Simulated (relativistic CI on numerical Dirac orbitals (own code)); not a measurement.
## Slater and spin-orbit integrals, Ra⁴⁶⁺

Calculated at this level of theory: Dirac-Coulomb-Breit CI, KLI orbitals optimised for each configuration, model QED (radiative potential, 1s self-energy scaled to tabulated hydrogen-like ionisation energies), unscaled Slater integrals (own radial code, finite nucleus).

Slater integrals F^k, G^k are unscaled and averaged over j, outside the closed core [Ar] 3d10; ζ comes from projecting the Hamiltonian with its Breit term on Σ l·s of the shell.

- 4s²4p⁶4d⁶: F^2(4d,4d) = 300500, F^4(4d,4d) = 204690, ζ(4d) = 144790 cm⁻¹; <r>(4d) = 0.3324, <r^2>(4d) = 0.1265 (bohr units).
- 4s²4p⁶4d⁵4f: F^2(4d,4d) = 300330, F^4(4d,4d) = 204570, ζ(4d) = 144640, F^2(4d,4f) = 303440, F^4(4d,4f) = 196920, G^1(4d,4f) = 300140, G^3(4d,4f) = 210570, G^5(4d,4f) = 155840, ζ(4f) = 29060 cm⁻¹; <r>(4d) = 0.3327, <r^2>(4d) = 0.1266, <r>(4f) = 0.3073, <r^2>(4f) = 0.1068 (bohr units).
- 4s²4p⁵4d⁷: ζ(4p) = 1.197e+06, F^2(4d,4d) = 300430, F^4(4d,4d) = 204640, F^2(4p,4d) = 300730, G^1(4p,4d) = 371120, G^3(4p,4d) = 237960, ζ(4d) = 144350 cm⁻¹; <r>(4p) = 0.3317, <r^2>(4p) = 0.1249, <r>(4d) = 0.3325, <r^2>(4d) = 0.1265 (bohr units).

Task: Give the Racah parameters of the d shell in 4s²4p⁶4d⁶.

Result: B = F²/49 − 5F⁴/441 = 3812 cm⁻¹ and C = 35F⁴/441 = 16245 cm⁻¹.

Averages of the first 10 configurations, taken without configuration mixing, which lowers the lowest level and can move excited configurations by several eV; other configurations of the list can lie among them:

```json
{"Configuration": "4s²4p⁶4d⁶", "Parity": "even", "States": "210", "Average energy above the lowest level (eV)": "77.5"}
{"Configuration": "4s²4p⁶4d⁵4f", "Parity": "odd", "States": "3528", "Average energy above the lowest level (eV)": "367.2"}
{"Configuration": "4s²4p⁵4d⁷", "Parity": "odd", "States": "720", "Average energy above the lowest level (eV)": "411.6"}
{"Configuration": "4s²4p⁴4d⁸", "Parity": "even", "States": "675", "Average energy above the lowest level (eV)": "749.7"}
{"Configuration": "4s4p⁶4d⁷", "Parity": "even", "States": "240", "Average energy above the lowest level (eV)": "713.6"}
{"Configuration": "4s4p⁶4d⁶4f", "Parity": "odd", "States": "5880", "Average energy above the lowest level (eV)": "1000.6"}
{"Configuration": "4p⁶4d⁸", "Parity": "even", "States": "45", "Average energy above the lowest level (eV)": "1355.4"}
{"Configuration": "4s4p⁵4d⁸", "Parity": "odd", "States": "540", "Average energy above the lowest level (eV)": "1045.7"}
{"Configuration": "4s²4p⁶4d⁵5s", "Parity": "even", "States": "504", "Average energy above the lowest level (eV)": "826.8"}
{"Configuration": "4s²4p⁶4d⁵5d", "Parity": "even", "States": "2520", "Average energy above the lowest level (eV)": "1104.5"}
```

The run behind this took 4.5 s (wall time) on one thread (processor not recorded).
